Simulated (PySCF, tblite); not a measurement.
Isomers of C7H8Cl (doublet state), one GFN2-xTB conformer each. Single-point energies are computed at B3LYP/pcH-1 (PySCF, gas phase, no added dispersion term), electronic only. GFN2-xTB treats the open shell by occupation alone, and not every SCF solution was tested for stability.

```csv
SMILES,GFN2-xTB relative energy (kJ/mol)
C[C]1CC=CC=C1Cl,3.2
CC1=CC=CC[C]1Cl,0.0
```

Problem. What does B3LYP/pcH-1 give for the same structures?

Solution. 
```csv
SMILES,B3LYP/pcH-1 E (Eh),B3LYP/pcH-1 (kJ/mol),GFN2-xTB (kJ/mol),point group
CC1=CC=CC[C]1Cl,-731.73636,0.0,0.0,Cs
C[C]1CC=CC=C1Cl,-731.73418,5.7,3.2,Cs
```

Both levels put the same isomer lowest. Neighbours under 21 kJ/mol apart (CC1=CC=CC[C]1Cl and C[C]1CC=CC=C1Cl) can change places with a better method, another conformer or zero-point energy.

Problem. What happens when harmonic zero-point energies from GFN2-xTB frequencies are added?

Solution. 
```
         SMILES  ZPE (kJ/mol)  electronic (kJ/mol)  with ZPE (kJ/mol)
CC1=CC=CC[C]1Cl         326.8                  0.0                0.0
C[C]1CC=CC=C1Cl         325.8                  5.7                4.8
```

The zero-point energies span 1.0 kJ/mol. The order is unchanged.

Wall time of the runs with 16 atoms in the input: PySCF (2 runs), 91 s to 1.9 min each. They ran on one thread of Arm Neoverse V1. The times give a sense of scale. The hosts were shared, so the times are rough.
